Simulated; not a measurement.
Th III, configuration [Rn] 5f1 6d1. Calculated with a radial shooting solver on a logarithmic mesh with Libxc functionals: scalar-relativistic Kohn-Sham, B86b exchange with PBE correlation, spin-unpolarised, spherical densities, finite nucleus; Fermi nuclear charge, rms radius 5.7848 fm.

Unscreened Slater integrals over Kohn-Sham orbitals (hartree).

| integral | value |
|---|---|
| F0(5f,5f) | 0.55587 |
| F2(5f,5f) | 0.26832 |
| F4(5f,5f) | 0.17176 |
| F6(5f,5f) | 0.12479 |
| F0(5f,6d) | 0.37526 |
| F2(5f,6d) | 0.14258 |
| F4(5f,6d) | 0.081467 |
| G1(5f,6d) | 0.10797 |
| G3(5f,6d) | 0.076020 |
| G5(5f,6d) | 0.055966 |
| F0(5f,6p) | 0.50224 |
| F2(5f,6p) | 0.23926 |
| G2(5f,6p) | 0.18490 |
| G4(5f,6p) | 0.13187 |
| F0(5f,6s) | 0.56453 |
| G3(5f,6s) | 0.19475 |
| F0(6d,6d) | 0.31519 |
| F2(6d,6d) | 0.16854 |
| F4(6d,6d) | 0.11268 |
| F0(6d,6p) | 0.36728 |
| F2(6d,6p) | 0.17308 |
| G1(6d,6p) | 0.18412 |
| G3(6d,6p) | 0.11600 |
| F0(6d,6s) | 0.38250 |
| G2(6d,6s) | 0.088841 |
| F0(6p,6p) | 0.47432 |
| F2(6p,6p) | 0.25997 |
| F0(6p,6s) | 0.51682 |
| G1(6p,6s) | 0.32403 |
| F0(6s,6s) | 0.57946 |

Derived for the open shells (J is the average intra-shell exchange parameter used in DFT+U). 5f: F4/F2 = 0.640, F6/F2 = 0.465, J = (286 F2 + 195 F4 + 250 F6)/6435 = 0.02198 hartree. 6d: Racah B = F2/49 - 5 F4/441 = 0.002162 hartree, C = 35 F4/441 = 0.008943 hartree, C/B = 4.14, F4/F2 = 0.669, J = (F2 + F4)/14 = 0.02009 hartree.

The calculation behind this took 0.24 s on one thread (processor not recorded).
